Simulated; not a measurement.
Reactions of H₃MgNO (`[NH2][Mg][OH]`).

Calculated with an electronic-structure code (gas phase, PBE0-D4/def2-TZVP geometries, no zero-point term in ΔE). CBS: MP2 limit from def2 TZ/QZ plus the TZ coupled-cluster correction, frozen cores. This one scheme is used for every species. Open shells (•) are unrestricted, without spin–orbit coupling. For Mg outer-core shells are correlated without core-valence functions, which leaves a few kJ/mol of doubt a bond. Each species was taken in one conformer, which may not be the lowest.

**Question.** Order these by ΔE at CCSD(T)/CBS, lowest first. (Best estimate.)
A. `[NH2][Mg][OH]` + CH₃SH → `C[S][Mg][OH]` + NH₃
B. `[NH2][Mg][OH]` + H₂S → `[OH][Mg][SH]` + NH₃
C. `[NH2][Mg][OH]` + H₂ → `[OH][MgH]` + NH₃
D. `[NH2][Mg][OH]` → `[NH2][Mg]`• + `[OH]`•

**Answer.** B (-0.82 eV), A (-0.62 eV), C (+0.35 eV), D (+5.03 eV).

Largest T1 diagnostic: 0.011, for `[NH2][Mg]`•.

Wall-clock times of runs on species here: PBE0-D4/def2-TZVP vibrational analysis (10 runs), 0.15 to 98 s each. They ran on 2 to 4 threads of various AMD EPYC, Arm Neoverse and Intel Xeon processors (where recorded). Some shared hosts; development build.
